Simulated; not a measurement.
NO₂, charge -1, singlet, geometry from GFN2-xTB (a state made from the parent by changing its charge) (a gas-phase anion, which may not be bound at this level); CAM-B3LYP/def2-SV(P).

The input:
Input:
```yaml
crystal:
  periodic: [false, false, false]
  atoms:
    - {symbol: O, position_ang: [1.08426907, -0.21140789, -0.00015868]}
    - {symbol: N, position_ang: [0.00420718, 0.46024537, 0.01152242]}
    - {symbol: O, position_ang: [-1.08795035, -0.19130681, -0.00992344]}
basis:
  gaussian:
    orbitals: def2-SV_P_.json
    occupation: {up: {"A1": 5, "A2": 1, "B1": 1, "B2": 5}, down: {"A1": 5, "A2": 1, "B1": 1, "B2": 5}}
hamiltonian:
  xc: cam_b3lyp
total_charge: -1
```
The basis file holds def2-SV(P) in the JSON format of the Basis Set Exchange.

Problem. What does the program print? Leave out banner, timings and long lists.

Solution. 
```
Functional definition: CAM-B3LYP
the irreps are read with x along [-0.005, -0.025, 1.000], y along [-1.000, 0.009, -0.004] and z along [-0.009, -1.000, -0.025] of the geometry given
402 factors; integrals over basis functions are off by at most 7.6e-4 eV
90 factors; integrals over basis functions are off by at most 7.8e-6 eV
mean field evaluation 1: about -5547.1944 eV, gradient 2.7e1 eV
mean field evaluation 2: about -5548.5688 eV, gradient 1.1e0 eV
mean field evaluation 4: about -5548.5678 eV, gradient 8.4e-2 eV
mean field evaluation 8: about -5548.5678 eV, gradient 1.7e-6 eV
a density is far from that of the atoms, so the factors are made again for it
452 factors; integrals over basis functions are off by at most 3.6e-4 eV
94 factors; integrals over basis functions are off by at most 4.2e-6 eV
mean field -5548.56752010 eV, -203.9060954095 hartree, gradient 1.3e-6 eV, S^2 0.000000; 0 other end points of the search recorded, 0 dependent functions left out
reference -5548.56756029 eV, -203.9060968865 hartree; 12, 12 occupied and 30, 30 virtual orbitals, 452 factors
Total energy: -5548.56756029 eV, -203.9060968865 hartree
```
